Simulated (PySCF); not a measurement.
## Substituent chemical shifts

Parent skeleton `[CH:1]#[C:2][CH2:3][Si:4]([F:5])([PH2:6])[PH2:7]`; one hydrogen on atom 3 is replaced by X. Hydrogens on one atom are averaged.

[PySCF 2.14.0 with density-fitted response routines: shieldings: GIAO PBE0/pcSseg-1; GFN2-xTB structure; one computed conformer; one averaged value for each set of equivalent atoms; relativity neglected; no solvent]

Scale: $^{13}$C (186.93 ppm) and $^{29}$Si (349.16 ppm) and $^{1}$H (31.72 ppm) vs TMS; $^{19}$F (170.95 ppm) against CFCl3; H3PO4 for $^{31}$P (318.38 ppm) (reference shieldings calculated alike).

Parent (X = H): C1 75.8, C2 83.6, C3 12.4, Si4 63.2, F5 -178.6, P6 -258.5, P7 -258.5, H(C1) 1.28, H(C3) 2.15 ppm. Effects are Δδ = δ(X) − δ(H), positive for deshielding.

Problem. Give Δδ (ppm) for X = CH2SiH3, C2H5, CH2F, allyl, CHF2, propynyl.

Solution. 
```
       X                        SMILES    C1    C2     C3    Si4     F5     P6     P7  H(C1)  H(C3)
 CH2SiH3  C#C[C@H](C[SiH3])[Si](F)(P)P  +6.6  +6.6  +14.4  +11.9   -0.2   -9.4  -13.1  +0.64  +0.76
    C2H5       C#C[C@H](CC)[Si](F)(P)P  +2.8  +5.2  +16.0   +2.6  +16.9  -16.3  -22.1  +0.25  -0.15
    CH2F      C#C[C@@H](CF)[Si](F)(P)P  +3.2  +2.6  +19.2   -0.7  -11.0   -7.5  -18.9  +0.30  +0.13
   allyl    C#C[C@@H](CC=C)[Si](F)(P)P  +2.4  +5.0  +15.8   +8.1   +4.5   -0.8   -4.8  +0.24  -0.03
    CHF2   C#C[C@@H](C(F)F)[Si](F)(P)P  +7.1  -4.8  +24.2   -6.7   -2.9   +3.3  +15.6  +0.52  +0.14
propynyl    C#C[C@@H](C#CC)[Si](F)(P)P  +2.7  +1.9   +7.6   +0.1   +0.5  -35.1  -22.8  +0.50  +1.17
```

Problem. Which position responds most, and to which substituents?

Solution. P6: from -35.1 ppm with propynyl to +3.3 ppm with CHF2.

Unscaled 19F shifts against computed CFCl3 carry errors that often reach 10 to 50 ppm. Experimental scales use liquid or dissolved standards, which lie at an offset from isolated H3PO4.

Cost: 7 timed runs behind this (PBE0/pcSseg-1 NMR shielding; inputs of 14 to 21 atoms) needed 51 s to 2.1 min of wall time each (median 65 s), on one thread of Arm Neoverse N1 or Arm Neoverse V1. The hosts were shared, so the times are rough.
